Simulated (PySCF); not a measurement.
C$_{6}$H$_{7}$, charge +1, singlet, geometry from GFN2-xTB (a state made from the parent by changing its charge); MP2/3-21G run with PySCF.

PySCF was given this input:
```python
from pyscf import gto, scf, mp

mol = gto.Mole()
mol.atom = '''
    C     0.531290   -1.140620    0.275568
    C    -0.725864   -1.298261    0.379443
    C    -1.343093   -0.041482   -0.324324
    C    -0.513994    1.220361   -0.059620
    C     0.961513    1.013355   -0.156204
    C     1.511957   -0.211013    0.034081
    H    -1.367810   -2.068458    0.758347
    H    -1.429983   -0.246215   -1.394933
    H    -2.345745    0.051751    0.096016
    H    -0.824442    1.996258   -0.762503
    H    -0.714257    1.603409    0.950861
    H     1.596780    1.845881   -0.426052
    H     2.554602   -0.436661   -0.115393
'''
mol.basis = '3-21g'
mol.charge = 1
mol.spin = 0
mol.verbose = 4
mol.build()

mf = scf.RHF(mol)
mf.kernel()

pt = mp.MP2(mf, frozen=6)
pt.kernel()
print('E(MP2) = %.10f' % pt.e_tot)
```

Task: Predict the main parts of the log of this PySCF run.

Result: 
```
PySCF version 2.14.0

[INPUT] verbose = 4
[INPUT] num. atoms = 13
[INPUT] num. electrons = 42
[INPUT] charge = 1
[INPUT] spin (= nelec alpha-beta = 2S) = 0
[INPUT] symmetry False subgroup None
[INPUT] Mole.unit = angstrom
[INPUT] Symbol           X                Y                Z      unit          X                Y                Z       unit  Magmom
[...]
nuclear repulsion = 212.342096041633
number of shells = 44
number of NR pGTOs = 111
number of NR cGTOs = 68
basis = 3-21g
ecp = {}

******** <class 'pyscf.scf.hf.RHF'> ********
method = RHF
initial guess = minao
damping factor = 0
level_shift factor = 0
DIIS = <class 'pyscf.scf.diis.CDIIS'>
diis_start_cycle = 1
diis_space = 8
diis_damp = 0
SCF conv_tol = 1e-09
SCF conv_tol_grad = None
SCF max_cycles = 50
direct_scf = True
direct_scf_tol = 1e-13
Set gradient conv threshold to 3.16228e-05
Initial guess from minao.
init E= -231.510524781772
[...]
cycle= 1 E= -229.499748528281  delta_E= 2.01  |g|= 0.537  |ddm|= 3.59
[...]
cycle= 2 E= -229.59958382758  delta_E= -0.0998  |g|= 0.198  |ddm|= 1.03
[...]
cycle= 3 E= -229.610810451406  delta_E= -0.0112  |g|= 0.0596  |ddm|= 0.319
[...]
cycle= 4 E= -229.61258630142  delta_E= -0.00178  |g|= 0.0305  |ddm|= 0.134
[...]
cycle= 5 E= -229.612944645396  delta_E= -0.000358  |g|= 0.00917  |ddm|= 0.0376
[...]
cycle= 6 E= -229.613086778563  delta_E= -0.000142  |g|= 0.00423  |ddm|= 0.0326
[...]
cycle= 7 E= -229.613119828711  delta_E= -3.31e-05  |g|= 0.00242  |ddm|= 0.0149
[...]
cycle= 8 E= -229.613134636521  delta_E= -1.48e-05  |g|= 0.00137  |ddm|= 0.011
[...]
cycle= 9 E= -229.613142444419  delta_E= -7.81e-06  |g|= 0.000543  |ddm|= 0.011
[...]
cycle= 10 E= -229.613143662208  delta_E= -1.22e-06  |g|= 0.000197  |ddm|= 0.00508
[...]
cycle= 11 E= -229.613143723707  delta_E= -6.15e-08  |g|= 8.54e-05  |ddm|= 0.000895
[...]
cycle= 12 E= -229.613143736465  delta_E= -1.28e-08  |g|= 3.11e-05  |ddm|= 0.000433
[...]
cycle= 13 E= -229.613143737359  delta_E= -8.94e-10  |g|= 8.73e-06  |ddm|= 0.000123
[...]
Extra cycle  E= -229.613143737408  delta_E= -4.99e-11  |g|= 5.19e-06  |ddm|= 1.72e-05
converged SCF energy = -229.613143737408

******** <class 'pyscf.mp.mp2.RMP2'> ********
nocc = 15, nmo = 62
frozen orbitals 6
E(RMP2) = -230.129142651262  E_corr = -0.515998913853475
E(SCS-RMP2) = -230.126489576638  E_corr = -0.513345839229417
E_corr(same-spin) = -0.122137912378561
E_corr(oppo-spin) = -0.393861001474913
E(MP2) = -230.1291426513
```
